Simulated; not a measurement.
Values are calculated unless marked as measured or tabulated.
Kinetic energies: the exact non-interacting value of the Kohn-Sham orbitals and orbital-free approximations, as 100 (|E| - |E exact|)/|E exact|, negative where the magnitude is too small. Species: Lu3+ [Xe] 4f14; Be+ [He] 2s1; N [He] 2s2 2p3; Pb4+ [Xe] 4f14 5d10. Level of theory: non-relativistic Kohn-Sham, exchange-only PBE, spin-polarised, spherical densities, point nucleus (a radial shooting solver on a logarithmic mesh with Libxc functionals). Every spin shell is full or empty, so the densities are truly spherical. Functionals are evaluated on that one density, not self-consistently.

| functional | Lu3+ | Be+ | N | Pb4+ |
|---|---|---|---|---|
| exact (hartree) | 13850.0 | 14.2456 | 54.3578 | 19519.6 |
| Thomas-Fermi | -4.86 | -10.09 | -9.20 | -4.58 |
| TF + vW | +32.05 | +85.77 | +71.78 | +30.54 |
| TF + vW/9 | -0.76 | +0.56 | -0.20 | -0.67 |
| TF + vW/5 | +2.52 | +9.08 | +7.00 | +2.45 |
| LC94 | -0.04 | +0.37 | +0.09 | +0.03 |
| APBEK | -0.01 | +0.33 | +0.18 | +0.05 |
| revAPBEK | +0.13 | +1.17 | +0.81 | +0.18 |
| Perdew 92 | -0.75 | +0.59 | -0.18 | -0.67 |
| Thakkar | -0.80 | +0.61 | +0.18 | -0.78 |
| LKT | +16.62 | +56.69 | +44.88 | +15.77 |
| PG1 | +12.96 | +49.25 | +37.94 | +12.30 |
| DePristo-Kress | -0.25 | -0.19 | -0.76 | -0.19 |
| Ernzerhof | -0.54 | +3.34 | +1.24 | -0.47 |

Cost: 4 timed runs behind this took 0.12 to 0.38 s of wall time each, on one thread (processor not recorded).
